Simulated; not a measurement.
Program: an electronic-structure code.

Input file:

```yaml
crystal:
  periodic: [false, false, false]
  atoms:
    - { symbol: F, position_ang: [0.978134, -3.069035, -1.053734] }
    - { symbol: Al, position_ang: [0.495338, -1.584059, -0.505971] }
    - { symbol: O, position_ang: [0.588306, -0.144847, -1.470173] }
    - { symbol: C, position_ang: [0.109569, 0.938551, -0.731442] }
    - { symbol: Sn, position_ang: [-0.469313, 0.053384, 1.240943] }
    - { symbol: H, position_ang: [-0.783836, 1.409551, -1.202342] }
    - { symbol: H, position_ang: [0.888896, 1.71903, -0.572374] }
    - { symbol: H, position_ang: [-2.140812, 0.075411, 1.652458] }
    - { symbol: H, position_ang: [0.422117, 0.555715, 2.625434] }
basis:
  gaussian: { orbitals: def2-SVP }
hamiltonian:
  xc: lda
neb:
  order_check: false
  images: 5
  f_tol: 0.05
  max_iterations: 8
  final_atoms:
    - { symbol: F, position_ang: [-0.85304995, -2.11805775, -1.30125151] }
    - { symbol: Al, position_ang: [-0.06849124, -1.63590855, 0.08401284] }
    - { symbol: O, position_ang: [0.76238515, -0.06355756, -0.06495778] }
    - { symbol: C, position_ang: [0.29526805, 1.08316119, -0.69617325] }
    - { symbol: Sn, position_ang: [-1.1698557, 0.77792779, 0.95041036] }
    - { symbol: H, position_ang: [-0.07547601, 0.93320048, -1.73077638] }
    - { symbol: H, position_ang: [0.98681975, 1.93941185, -0.57057961] }
    - { symbol: H, position_ang: [0.57833424, -2.66875259, 1.09022963] }
    - { symbol: H, position_ang: [-0.36753529, 1.70627614, 2.2218847] }
  initial_path: idpp
  optimiser: quickmin
```

Launched with:

```bash
$ dft run input.yaml --threads 2 --pin off --max-ram 3072MiB --backend cpu --events-out ev --progress --plain --runs-dir out
```

Task: Does this input run?

Result: The program refused the input.

```
Error: YAML parse error: error: line 33 column 14: unknown variant `quickmin`, expected one of quadratic_models, fire, lbfgs
  --> <input>:33:14
   |
31 |     - { symbol: H, position_ang: [-0.36753529, 1.70627614, 2.2218847] }
32 |   initial_path: idpp
33 |   optimiser: quickmin
   |              ^ unknown variant `quickmin`, expected one of quadratic_models, fire, lbfgs
```

Cost: the LDA/def2-SVP path search behind this (9 atoms in its input) lasted 0.02 s of wall time on 2 threads of Intel Xeon Platinum 8375C (Ice Lake). The host was shared, and the program was a development build.
